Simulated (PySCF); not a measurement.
# Po⁺ (polonium, charge +1) across methods

[Xe] 4f14 5d10 6s2 6p3, high-spin 4S determinant. All numbers are calculated (PySCF 2.14, scalar relativity through the core potential, in aug-cc-pVTZ-PP with ECP60MDF (6s5p4d2f, 55 functions)).

```json
{"method": "PBE0", "E (hartree)": "-237.4917", "mean ε 6s α (eV)": "-27.666", "mean ε 6s β (eV)": "-24.713", "mean ε 6p α (eV)": "-15.010", "Σ⟨r²⟩ (bohr²)": "55.36", "⟨S²⟩": "3.752"}
{"method": "r2SCAN", "E (hartree)": "-237.5974", "mean ε 6s α (eV)": "-26.381", "mean ε 6s β (eV)": "-23.688", "mean ε 6p α (eV)": "-14.252", "Σ⟨r²⟩ (bohr²)": "55.24", "⟨S²⟩": "3.753"}
{"method": "BP86", "E (hartree)": "-237.6353", "mean ε 6s α (eV)": "-25.679", "mean ε 6s β (eV)": "-23.930", "mean ε 6p α (eV)": "-13.883", "Σ⟨r²⟩ (bohr²)": "55.40", "⟨S²⟩": "3.751"}
{"method": "PBEsol", "E (hartree)": "-237.2739", "mean ε 6s α (eV)": "-25.666", "mean ε 6s β (eV)": "-23.793", "mean ε 6p α (eV)": "-13.833", "Σ⟨r²⟩ (bohr²)": "55.41", "⟨S²⟩": "3.751"}
{"method": "PW91", "E (hartree)": "-237.5944", "mean ε 6s α (eV)": "-25.656", "mean ε 6s β (eV)": "-23.804", "mean ε 6p α (eV)": "-13.857", "Σ⟨r²⟩ (bohr²)": "55.48", "⟨S²⟩": "3.751"}
{"method": "PBE", "E (hartree)": "-237.5058", "mean ε 6s α (eV)": "-25.592", "mean ε 6s β (eV)": "-23.719", "mean ε 6p α (eV)": "-13.804", "Σ⟨r²⟩ (bohr²)": "55.49", "⟨S²⟩": "3.751"}
{"method": "UHF", "E (hartree)": "-236.45913", "mean ε 6s α (eV)": "-32.846", "mean ε 6s β (eV)": "-26.352", "mean ε 6p α (eV)": "-17.905", "Σ⟨r²⟩ (bohr²)": "55.86", "⟨S²⟩": "3.755"}
{"method": "BHandHLYP", "E (hartree)": "-237.3821", "mean ε 6s α (eV)": "-29.392", "mean ε 6s β (eV)": "-25.755", "mean ε 6p α (eV)": "-15.893", "Σ⟨r²⟩ (bohr²)": "55.48", "⟨S²⟩": "3.751"}
```

**Question.** Estimate the same row for LDA.

**Answer.** E (hartree) = -237.1697; mean ε 6s α (eV) = -25.816; mean ε 6s β (eV) = -24.238; mean ε 6p α (eV) = -13.901; Σ⟨r²⟩ (bohr²) = 55.52; ⟨S²⟩ = 3.751.

Energies and moments cover only the electrons outside the core potential. Spin-orbit coupling, which splits the p, d and f shells strongly at this Z, is absent. Spin-orbit coupling is strong in this species (close to jj coupling), so the high-spin LS determinant is a model state, not a physical level.
